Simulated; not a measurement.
Values are calculated unless marked as measured or tabulated.
The tantalum ion Ta19+, 54 electrons, occupied as [Kr] 4d10 4f8 (the NIST ground configuration).

Code: a radial shooting solver on a logarithmic mesh with Libxc functionals. Model: Dirac Kohn-Sham, AM05, spin-unpolarised, spherical densities, point nucleus; open shells fill j = l - 1/2 first.

Energy parts (hartree):
total: -15479.2907
kinetic: 17391.6214
electron-nucleus: -37633.5925
Hartree: 5052.5312
exchange-correlation: -289.8508

Orbitals (lengths in bohr, moments of r in powers of bohr):
orbital  occ.  eigenvalue (hartree)       <r^4>      <r^2>  <1/r>  small-component weight
1s1/2       2             -2488.635   6.214e-07  0.0004790  85.42                7.56e-02
2s1/2       2             -442.2729  0.00009352   0.007323  20.74                1.71e-02
2p1/2       2             -423.5230  0.00005647   0.005237  20.71                1.71e-02
2p3/2       4             -376.8964  0.00008133   0.006440  17.49                1.55e-02
3s1/2       2             -115.2021    0.003458    0.04785  7.614                5.61e-03
3p1/2       2             -106.8741    0.003058    0.04395  7.530                5.55e-03
3p3/2       4             -96.82235    0.004000    0.05053  6.701                5.09e-03
3d3/2       4             -82.75236    0.002726    0.03925  6.594                4.97e-03
3d5/2       6             -80.56207    0.002958    0.04105  6.397                4.84e-03
4s1/2       2             -37.07284     0.07460     0.2283  3.269                1.93e-03
4p1/2       2             -33.60992     0.07966     0.2333  3.170                1.85e-03
4p3/2       4             -31.14394      0.1014     0.2639  2.890                1.68e-03
4d3/2       4             -25.41711      0.1167     0.2756  2.712                1.52e-03
4d5/2       6             -24.93999      0.1250     0.2856  2.647                1.48e-03
4f5/2       6             -17.69658      0.1580     0.3002  2.356                1.19e-03
4f7/2       2             -17.59269      0.1625     0.3049  2.334                1.18e-03

The highest occupied level is 4f7/2 at -478.72 eV. The density falls to 0.001 e/bohr^3 at r = 1.54 bohr. For comparison, the ionisation energy in NIST's Atomic Spectra Database is 530 eV (theoretical). In exact Kohn-Sham theory the highest level is minus the ionisation energy, but local and semilocal functionals leave it too shallow, through self-interaction and a potential that decays too fast; potentials with the right tail come closer. Summed over all electrons, <r^2> = 8.046 bohr^2, which gives a Langevin (diamagnetic) susceptibility term of -6.37 x 10^-6 cm^3/mol.

Beside tabulated values, note that spin-unpolarised runs miss the spin-polarisation part of the exchange energy of open shells.

Timing: the calculation behind this took 0.13 s of wall time on one thread (processor not recorded).
